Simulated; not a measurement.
Computed with an electronic-structure code on PBE0-D4/def2-TZVP structures; ΔE is electronic, products minus reactants. CCSD(T)/CBS is the MP2 limit (def2-TZVPP, def2-QZVPP) plus CCSD(T) − MP2 in def2-TZVPP, frozen cores. DFT in def2-TZVPP. Each species was taken in one conformer, which may not be the lowest.

`BC(=C)BO` + `CS[SiH3]` → `CS[SiH2]BO` + `BC=C`  (formal exchange of groups at a B–C bond)

```tsv
level	ΔE (eV)
PBE-D4	0.38
CCSD/CBS(def2)	0.47
```

**Question.** What does CCSD(T)/CBS give? (Best estimate.)

**Answer.** The calculation gave: +0.47 eV. The listed levels differ from it by -0.09, 0.00 eV.

Largest T1 diagnostic among the species: 0.013.

From PBE to PBE0 (25 % exact exchange), in def2-TZVPP and without D4, ΔE moves by +0.05 eV.

CCSD(T)/CBS has its own doubt, a few kJ/mol and more with outer-core shells, so smaller differences from it don't rank the levels.

Wall-clock times of runs on species here: CCSD(T)/def2-TZVPP single point (4 runs), 16 s to 4 min each. They ran on 2 to 4 threads of various Arm Neoverse and Intel Xeon processors (where recorded). Some shared hosts; development build.
